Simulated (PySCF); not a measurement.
Computed with PBE-D3(BJ)/def2-TZVP // B3LYP-D3(BJ)/def2-SVP in PySCF. Isolated molecules, 0 K electronic values unless said otherwise. One relaxed conformer stands for a flexible species; it need not be the lowest. Excitations are Tamm–Dancoff values on a coarser integration grid. The basis has no diffuse functions, so Rydberg states are missing or too high.

Reference species: [B(CH3)3(H2O)] (neutral, multiplicity 1).

```yaml
LUMO: -0.94 eV
S1–T1 gap (TDA): 0.08 eV
```

Changed species: [B(CH3)3(pyridine)] (adduct with pyridine; the reference has adduct with H2O).

Q: What does the change do to the LUMO and S1–T1 gap (TDA)?

A: the LUMO falls by 1.84 eV, to -2.78 eV; the S1–T1 gap (TDA) rises by 0.15 eV, to 0.23 eV.
